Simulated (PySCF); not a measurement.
Electric field gradients of Pd(PH3)(CO)3 (SMILES [O+]#[C-]->[Pd](<-[PH3])(<-[C-]#[O+])<-[C-]#[O+])

Cartesian coordinates in Å; atom numbers follow the order of the lines, from 1:
```xyz
11

Pd   -0.083   -0.005   -0.695
P     0.259   -0.025    1.703
H     0.717    1.135    2.385
H     1.184   -0.924    2.302
H    -0.816   -0.304    2.590
C     1.725    0.010   -1.499
O     2.754    0.027   -1.985
C    -1.106    1.643   -1.066
O    -1.706    2.583   -1.295
C    -1.110   -1.646   -1.086
O    -1.718   -2.580   -1.323
```

Calculated values (PySCF integrals, density fitting): field gradients with picture change, PBE0/pcSseg-1 (x2c-TZVPall-2c with s functions decontracted on Pd), spin–orbit X2C-1e with SNSO screening, gas phase, Gaussian nuclear model, PBE0-D3(BJ)/def2-SVP geometry.

Quadrupole moments (barn): 105Pd 0.66, 17O -0.02558. Density functionals give field gradients at transition metals only roughly, most of all for d10 centres.

Problem. Give Vzz, the asymmetry η and eQq/h.

Solution. 
```json
{"nucleus": "105Pd", "atoms": "Pd1", "Vzz (au)": "0.714", "η": "0.01", "eQq/h (MHz)": "110.7"}
{"nucleus": "17O", "atoms": "O7/O9/O11", "Vzz (au)": "-0.384", "η": "0.11", "eQq/h (MHz)": "2.31"}
```

Problem. Where would the pure NQR of 105Pd at Pd1 lie?

Solution. I = 5/2 and η near 0: ν(±1/2 ↔ ±3/2) = 3/20 |eQq/h| = 17 MHz and ν(±3/2 ↔ ±5/2) = 33 MHz, for the free molecule; solids mostly lie some per cent lower.

Problem. What do the heavy atoms' gradients become without picture change?

Solution. 
```json
{"atoms": "Pd1", "with picture change": "0.714", "without": "0.856"}
```

Vzz in au. Without picture change the untransformed operator acts on decoupled orbitals, whose amplitude near the nucleus is too large.

Time and hardware: the PySCF run behind this (11 atoms in its input) took 5.1 min on one thread of Intel Xeon Platinum 8488C, with a peak memory of 1.6 GiB. The host was shared, so the time is rough.
